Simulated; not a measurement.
H$_{8}$Al$_{2}$N$_{2}$, singlet, at a GFN2-xTB geometry (such geometries of metal compounds can be far from the true shape); the program with PBE/6-31G*.

Here is a job for the program.
Input:
```yaml
crystal:
  periodic: [false, false, false]
  atoms:
    - {symbol: Al, position_ang: [1.39949262, -0.05426452, -0.08274767]}
    - {symbol: Al, position_ang: [-1.40111395, 0.05296653, -0.04945354]}
    - {symbol: N, position_ang: [0.05337804, 1.37265643, 0.06906683]}
    - {symbol: H, position_ang: [0.07660763, 2.17480882, -0.56043430]}
    - {symbol: H, position_ang: [0.07974619, 1.76790285, 1.01410143]}
    - {symbol: H, position_ang: [2.23319363, -0.07263054, 1.22511740]}
    - {symbol: H, position_ang: [2.02818604, -0.09276494, -1.49292128]}
    - {symbol: N, position_ang: [-0.05133783, -1.37102310, 0.09728935]}
    - {symbol: H, position_ang: [-0.08980404, -2.18537348, -0.51558383]}
    - {symbol: H, position_ang: [-0.05442858, -1.74763430, 1.05026356]}
    - {symbol: H, position_ang: [-2.20249696, 0.09720542, 1.27784972]}
    - {symbol: H, position_ang: [-2.06420809, 0.06392672, -1.44427014]}
basis:
  gaussian:
    orbitals: 6-31G*
    point_charges:
      - {charge: 0.5, position_ang: [0.5311, -4.6332, 3.0554]}
hamiltonian:
  xc: pbe
```

What the program printed (banner, timings and long lists left out):

```
Functional definition: PBE
1136 factors; their error is unknown
mean field evaluation 1: about -16281.3279 eV, gradient 8.2e1 eV
mean field evaluation 2: about -16246.4885 eV, gradient 1.4e2 eV
mean field evaluation 4: about -16294.6929 eV, gradient 3.0e0 eV
mean field evaluation 8: about -16294.7312 eV, gradient 1.2e-1 eV
mean field evaluation 16: about -16294.6976 eV, gradient 2.9e-5 eV
mean field -16294.69762739 eV, -598.8190928639 hartree, gradient 2.9e-5 eV, S^2 0.000000; 0 other end points of the search recorded, 0 dependent functions left out
reference -16294.69768664 eV, -598.8190950411 hartree; 24, 24 occupied and 60, 60 virtual orbitals, 1136 factors
Total energy: -16294.69768664 eV, -598.8190950411 hartree
```
